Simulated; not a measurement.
Reactions of `[CH3][SnH]([OH])[F]`.

Calculated with an electronic-structure code (gas phase, PBE0-D4/def2-TZVP geometries, no zero-point term in ΔE). CCSD(T)/CBS is the MP2 limit (def2-TZVPP, def2-QZVPP) plus CCSD(T) − MP2 in def2-TZVPP, frozen cores. This one scheme is used for every species. Double bonds are as drawn, so ΔE can hold a change between cis and trans. DFT in def2-TZVPP. Elements past krypton have def2 core potentials. For Br, Ga, Ge, Sn outer-core shells are correlated without core-valence functions, which leaves a few kJ/mol of doubt a bond. Scalar relativity is left out up to krypton. Each species was taken in one conformer, which may not be the lowest.

```json
{"reaction": "`[CH3][SnH]([OH])[F]` + `C[Si]1(Br)BC1` → `[CH3][SnH]([CH3])[OH]` + `F[Si]1(Br)BC1`", "B2PLYP (eV)": "-0.29", "ωB97M-V (eV)": "-0.28", "CCSD(T)/CBS(def2) (eV)": "-0.31"}
{"reaction": "`[CH3][SnH]([OH])[F]` + `F[SiH](Cl)[NH][GeH2][Cl]` → `[CH3][Sn]([OH])([F])[Cl]` + `F[SiH](Cl)[NH][GeH3]`", "B2PLYP (eV)": "-0.20", "ωB97M-V (eV)": "-0.17", "CCSD(T)/CBS(def2) (eV)": "-0.21"}
{"reaction": "`[CH3][SnH]([OH])[F]` + CH₃SH → `C[S][SnH]([CH3])[F]` + H₂O", "B2PLYP (eV)": "-0.30", "ωB97M-V (eV)": "-0.35", "CCSD(T)/CBS(def2) (eV)": "-0.40"}
{"reaction": "`[CH3][SnH]([OH])[F]` + `N=[CH][GaH][NH2]` → `[CH3][SnH]([NH2])[F]` + `N=[CH][GaH][OH]`", "B2PLYP (eV)": "0.16", "ωB97M-V (eV)": "0.16", "CCSD(T)/CBS(def2) (eV)": "0.19"}
{"reaction": "`[CH3][SnH]([OH])[F]` + `CN(C)[Si]N(C)C` → `C[N](C)[SnH]([OH])[F]` + `C[Si]N(C)C`", "B2PLYP (eV)": "0.86", "ωB97M-V (eV)": "0.87", "CCSD(T)/CBS(def2) (eV)": "0.81"}
{"reaction": "`[CH3][SnH]([OH])[F]` + `CCOCF` → `CC[O][SnH]([CH3])[F]` + `OCF`", "B2PLYP (eV)": "0.18", "ωB97M-V (eV)": "0.17", "CCSD(T)/CBS(def2) (eV)": "0.15"}
{"reaction": "`[CH3][SnH]([OH])[F]` + `S[SiH]1CCO1` → `[CH3][SnH2][F]` + `O[Si]1(S)CCO1`", "B2PLYP (eV)": "-0.90", "ωB97M-V (eV)": "-0.96", "CCSD(T)/CBS(def2) (eV)": "-0.87"}
{"reaction": "`[CH3][SnH]([OH])[F]` + `CC(O)CO` → `[CH3][SnH]([OH])[OH]` + `CC(O)CF`", "B2PLYP (eV)": "0.36", "ωB97M-V (eV)": "0.37", "CCSD(T)/CBS(def2) (eV)": "0.37"}
{"reaction": "`[CH3][SnH]([OH])[F]` + `C/C=C/CCl` → `[CH3][SnH]([F])[CH2]Cl` + `C/C=C/O`", "B2PLYP (eV)": "0.93", "ωB97M-V (eV)": "0.87", "CCSD(T)/CBS(def2) (eV)": "0.94"}
{"reaction": "`[CH3][SnH]([OH])[F]` + `BC=NB` → `[BH2][SnH]([OH])[F]` + `B/C=N/C`", "B2PLYP (eV)": "1.91", "ωB97M-V (eV)": "1.89", "CCSD(T)/CBS(def2) (eV)": "1.86"}
```

Largest T1 diagnostic: 0.017, for `BC=NB`.

Wall-clock times of runs on species here (3 to 19 atoms): PBE0-D4/def2-TZVPP single point (31 runs), 0.2 to 15 s each on 2 to 4 threads, plus one NVIDIA H100 GPU for 6 of the runs; wB97M-V/def2-TZVPP single point (31 runs), 0.55 to 19 s each on 2 to 4 threads, plus one NVIDIA H100 GPU for 6 of the runs; PBE0-D4/def2-TZVP relaxation (31 runs), 0.8 s to 2.6 min each on 2 to 4 threads, plus one NVIDIA H100 GPU for 8 of the runs; PBE0-D4/def2-TZVP vibrational analysis (21 runs), 0.8 s to 3.1 min each on 2 to 4 threads, plus one NVIDIA H100 GPU for 2 of the runs. They ran on various AMD EPYC, Arm Neoverse and Intel Xeon processors (where recorded). Some hosts and some GPUs were shared, and the program was a development build.
